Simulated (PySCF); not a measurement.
## What builds the third ionisation energy along the noble gases

All values are computed (PySCF 2.14, energy differences of UHF-based or UKS calculations, no spin-orbit coupling). Each column adds one step, in eV (sums use unrounded values): valence MP2, valence CCSD, valence triples, then the next inner shell at CCSD(T) (Ne 1s, Ar 2s 2p, Kr 3s 3p 3d, Xe 4s 4p 4d, Rn 5s 5p 5d). References (NIST) marked * lie between the lowest fine-structure levels; the others compare directly ((s) semi-empirical, (t) theoretical).

```tsv
element	UHF	+ MP2	+ CCSD	+ (T)	+ inner shell	sum	reference
Ne [He] 2s2 2p4 → [He] 2s2 2p3 (ANO-RCC-VTZP, spin-free X2C)	61.849	1.180	0.039	0.016	0.016	63.100	63.423 *
Ar [Ne] 3s2 3p4 → [Ne] 3s2 3p3 (ANO-RCC-VTZP, spin-free X2C)	39.387	0.803	0.123	0.026	0.000	40.340	40.735 ± 0.012 (s) *
Kr [Ar] 3d10 4s2 4p4 → [Ar] 3d10 4s2 4p3 (ANO-RCC-VTZP, spin-free X2C)	34.337	0.704	0.126	0.022	0.058	35.247	35.838 ± 0.02 *
Xe [Kr] 4d10 5s2 5p4 → [Kr] 4d10 5s2 5p3 (ANO-RCC-VTZP, spin-free X2C)	29.389	0.678	0.149	0.024	0.164	30.405	31.05 ± 0.04 (s) *
Rn [Xe] 4f14 5d10 6s2 6p4 → [Xe] 4f14 5d10 6s2 6p3 (ANO-RCC-VTZP, spin-free X2C)	27.530	0.696	0.144	0.025	0.210	28.605	29.4 ± 1 (s) *
```

What remains against the references is mostly basis incompleteness and, for starred values, spin-orbit coupling.

These are valence bases, so the inner-shell step is incomplete.
